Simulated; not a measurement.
Several starts with the same atoms were relaxed. WO2Cl2. Multiplicity 1 throughout.

Method: B3LYP (VWN5)/def2-TZVP with def2 ECPs, restricted.

|  | start | first stationary point | final structure | point group | ΔE (kcal/mol) |
|---|---|---|---|---|---|
| A | square planar, trans Cl/O, Cl/O | saddle of order 2 (C2v; four-coordinate with largest angles of 172° and 172°, trans Cl/O, Cl/O; against the end: Cl–W 2.41 against 2.27 Å; sorted bond angles differing by up to 63°) | same bonds, tetrahedral | C2v | 0.0 |
| B | square pyramidal with the centre at the apex | first-order saddle (Cs; four-coordinate with largest angles of 160° and 160°, trans Cl/O, Cl/O; against the end: Cl–W 2.41 against 2.27 Å; sorted bond angles differing by up to 51°) | same bonds, tetrahedral | C2v | 0.0 |
| C | tetrahedral | minimum | same bonds, tetrahedral | C2v | 0.0 |
| D | seesaw, trans O/O | minimum | same bonds, tetrahedral | C2v | 0.0 |
| E | trigonal monopyramidal, Cl at the apex | minimum | same bonds, tetrahedral | C2v | 0.0 |
| F | square planar, trans Cl/O, Cl/O | saddle of order 2 (C2v; four-coordinate with largest angles of 172° and 172°, trans Cl/O, Cl/O; against the end: Cl–W 2.41 against 2.27 Å; sorted bond angles differing by up to 63°) | same bonds, tetrahedral | C2v | 0.0 |
| G | square pyramidal with the centre at the apex | first-order saddle (Cs; four-coordinate with largest angles of 160° and 160°, trans Cl/O, Cl/O; against the end: Cl–W 2.41 against 2.27 Å; sorted bond angles differing by up to 51°) | same bonds, tetrahedral | C2v | 0.0 |

A symmetric start tends to keep its symmetry and may stop on a saddle point; such points were followed down their imaginary modes. ΔE is the electronic energy of the final structure above the lowest one found. Bonds are judged by distance (1.2 times the sum of covalent radii, 1.32 for bridging hydrogen, 1.5 where pieces are held stiffly; atoms across a flat four-ring of two O, N, S or halogen bridges, and doubly bridged s-block atoms, are not joined). An optimiser finds the nearest stationary point, so a lower structure may exist.
Spin–orbit coupling is left out, which matters for heavy atoms.
